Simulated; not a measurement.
Reactions of F2H5NO2Si2 (`O[SiH](F)N[SiH](O)F`).

Calculated with an electronic-structure code (gas phase, PBE0-D4/def2-TZVP geometries, no zero-point term in ΔE). CCSD(T)/CBS is the MP2 limit (def2-TZVPP, def2-QZVPP) plus CCSD(T) − MP2 in def2-TZVPP, frozen cores. This one scheme is used for every species. DFT in def2-TZVPP. Elements past krypton have def2 core potentials. For Ge, Mo, Se outer-core shells are correlated without core-valence functions, which leaves a few kJ/mol of doubt a bond. Scalar relativity is left out up to krypton. One conformer a species, not always the lowest.

```
                                                                                                       reaction  HF/CBS(def2) (kJ/mol)  ωB97X-V (kJ/mol)  MP2/CBS(def2) (kJ/mol)  CCSD/CBS(def2) (kJ/mol)
                                         `O[Si@@H](F)N[Si@@H](O)F` + `C[SeH]` → `C[Se][SiH](O)F` + `N[SiH](O)F`                     32                20                      13                       20
                      `O[Si@@H](F)N[Si@@H](O)F` + `O[SiH2]O[SiH2]F` → `O[SiH](F)O[SiH2]F` + `O[SiH2]N[SiH](O)F`                     -1                 3                       2                        1
                                  `O[Si@@H](F)N[Si@@H](O)F` + `CO[SiH2]F` → `CO[SiH](O)F` + `O[SiH](F)N[SiH2]F`                     -1                 4                       3                        2
                                                  `O[Si@@H](F)N[Si@@H](O)F` + H₂O → `O[SiH](O)F` + `N[SiH](O)F`                    -49               -36                     -33                      -35
                                   `O[Si@@H](F)N[Si@@H](O)F` + `CC(O)CF` → `C[Si@H](O)N[Si@@H](O)F` + `OC(F)CF`                    178               160                     181                      176
`O[Si@@H](F)N[Si@@H](O)F` + `[NH2][Mo](=[O])(=[S])[Cl]` → `O[Si@H](F)N[Si@H](O)Cl` + `[NH2][Mo](=[O])([F])=[S]`                     69                49                      84                       67
                                                  `O[Si@@H](F)N[Si@@H](O)F` + H–F → `O[SiH](F)F` + `N[SiH](O)F`                    -98               -78                     -74                      -78
    `O[Si@@H](F)N[Si@@H](O)F` + `C[Si@@H](O)O[Si@H](O)Cl` → `C[Si@H](O)O[Si@@H](O)F` + `O[Si@H](F)N[Si@H](O)Cl`                     -2                -3                      -4                       -4
                                       `O[Si@@H](F)N[Si@@H](O)F` + `[GeH3][NH][GeH3]` → 2 `O[SiH](F)[NH][GeH3]`                     -5                -3                      -2                       -3
                                       `O[Si@@H](F)N[Si@@H](O)F` + `NB(F)Cl` → `O[SiH](F)N[Si](O)(F)F` + `NBCl`                    -34               -28                     -35                      -35
```

Give the CCSD(T)/CBS values in the same order. (Best estimate.)

Computed: 18, 2, 2, -33, 174, 67, -75, -4, -3, -34 kJ/mol.

Largest T1 diagnostic: 0.025, for `[NH2][Mo](=[O])([F])=[S]`.

Wall times of runs on species here (2 to 15 atoms): PBE0-D4/def2-TZVPP single point (27 runs), 0.15 to 14 s each on 2 to 4 threads, plus one NVIDIA H100 GPU for 8 of the runs; CCSD(T)/def2-QZVPP single point (4 runs), 0.75 to 13 s each on 2 threads, plus one NVIDIA H100 GPU for 2 of the runs; wB97X-V/def2-TZVPP single point (27 runs), 0.4 to 17 s each on 2 to 4 threads, plus one NVIDIA H100 GPU for 8 of the runs; CCSD(T)/def2-TZVPP single point (27 runs), 0.25 s to 3.9 min each on 2 to 4 threads, plus one NVIDIA H100 GPU for 11 of the runs; PBE0-D4/def2-TZVP relaxation (27 runs), 0.76 s to 2.8 min each on 2 to 4 threads, plus one NVIDIA H100 GPU for 9 of the runs; PBE0-D4/def2-TZVP vibrational analysis (18 runs), 0.8 s to 2.1 min each on 2 to 4 threads, plus one NVIDIA H100 GPU for one of the runs. They ran on various AMD EPYC and Arm Neoverse processors (where recorded). Some hosts and some GPUs were shared with other jobs. The program was a development build.
